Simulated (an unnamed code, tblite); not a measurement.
Forces on Ag(pzH)Br (C₃H₄AgBrN₂) at its PBE0-D4/def2-SVP geometry. Charge 0, multiplicity 1.

In the def2 sets Ag takes a core potential; there is no spin–orbit coupling. The xTB rows come from tblite. Another isomer (singlet) lies 0.22 eV lower at PBE0-D4/def2-TZVP; other spin states weren't run for this one.

GFN1-xTB (tblite), largest force 0.71 eV/Å:

```xyz
11
positions Å, forces eV/Å
Ag   -0.974    2.427   -0.543   -0.116    0.169   -0.079
Br   -1.945    4.546   -1.116   -0.026    0.058   -0.015
C     0.852    0.186    0.747    0.058    0.083    0.060
C     1.049   -1.204    0.751   -0.101    0.106   -0.074
C     0.094   -1.695   -0.121    0.142   -0.054    0.114
N    -0.148    0.514   -0.066    0.425   -0.484    0.304
N    -0.592   -0.632   -0.580   -0.257   -0.289   -0.252
H     1.386    0.961    1.294   -0.156   -0.289   -0.166
H     1.785   -1.773    1.312   -0.243    0.200   -0.183
H    -0.143   -2.707   -0.441    0.080    0.327    0.107
H    -1.364   -0.624   -1.236    0.192    0.173    0.184
```

GFN2-xTB (tblite), largest force 0.84 eV/Å:

```
Ag -0.296 0.765 -0.161
Br 0.180 -0.409 0.104
C 0.050 0.141 0.060
C 0.028 -0.036 0.020
C 0.014 -0.203 -0.012
N 0.464 -0.454 0.341
N -0.101 -0.168 -0.105
H -0.232 -0.423 -0.247
H -0.387 0.339 -0.290
H 0.157 0.516 0.194
H 0.124 -0.067 0.097
```

PBE-D4/def2-TZVP (unnamed code), largest force 1.05 eV/Å:

```
Ag 0.028 -0.104 0.012
Br 0.023 -0.045 0.014
C 0.496 0.017 0.425
C 0.171 -0.062 0.138
C 0.095 -0.578 0.012
N -0.240 1.016 -0.085
N -0.392 -0.361 -0.376
H -0.060 -0.066 -0.059
H -0.074 0.051 -0.057
H 0.021 0.095 0.029
H -0.068 0.038 -0.053
```

Wall times with 11 atoms in the input: PBE-D4/def2-TZVP single point in the unnamed code, 6 s on 4 threads, on Arm Neoverse V1. Time covers all that its run computed. The hosts were shared with other jobs. The unnamed code was a development build.
